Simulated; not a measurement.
`[SiH3][SbH][Cl]` + `C[O][SnH]([OH])[Cl]` → `C[O][SnH]([Cl])[O][SiH3]` + `[Cl][SbH2]`  (cleavage of the Si–Sb bond)

Program: an electronic-structure code. Geometries: PBE0-D4/def2-TZVP. ΔE: electronic, gas phase. CCSD(T)/CBS adds triple-zeta CCSD(T) − MP2 to the extrapolated MP2 energy (def2 sets, frozen cores). DFT in def2-TZVPP. B3LYP here is the variant with VWN-RPA as its local correlation; programs differ in this. Elements past krypton have def2 core potentials. For Sb, Sn outer-core shells are correlated without core-valence functions, which leaves a few kJ/mol of doubt a bond. One conformer a species, not always the lowest.

```csv
level,ΔE (kcal/mol)
PBE-D4,-11.6
B3LYP-D4,-17.0
PBE,-11.2
B3LYP,-16.4
HF/def2-TZVPP,-22.7
MP2/def2-TZVPP,-17.9
CCSD/def2-TZVPP,-19.0
MP2/CBS(def2),-16.5
```

Question: What does CCSD(T)/CBS give? (Estimate.)

Answer: the program gave: -16.9 kcal/mol. The listed levels differ from it by 5.3, -0.1, 5.7, 0.5, -5.8, -1.0, -2.1, 0.4 kcal/mol.

Largest T1 diagnostic among the species: 0.013.

In def2-TZVPP, CCSD(T) changes the Hartree–Fock value by +4.5 kcal/mol (the triples alone add +0.7 kcal/mol) and MP2 changes it by +4.8 kcal/mol. From PBE to PBE0 (25 % exact exchange), in def2-TZVPP and without D4, ΔE moves by −1.9 kcal/mol.

CCSD(T)/CBS has its own doubt, a few kJ/mol and more with outer-core shells, so smaller differences from it don't rank the levels.

Wall-clock times of runs on species here (4 to 13 atoms): PBE-D4/def2-TZVPP single point (4 runs), 0.85 to 6.5 s each on 2 to 4 threads, plus one NVIDIA H100 GPU for one of the runs; PBE0-D4/def2-TZVP vibrational analysis (2 runs), 16 to 32 s each on 2 to 4 threads. They ran on AMD EPYC 7R13 or AMD EPYC 9R45 (where recorded). Some hosts and some GPUs were shared, and the program was a development build.
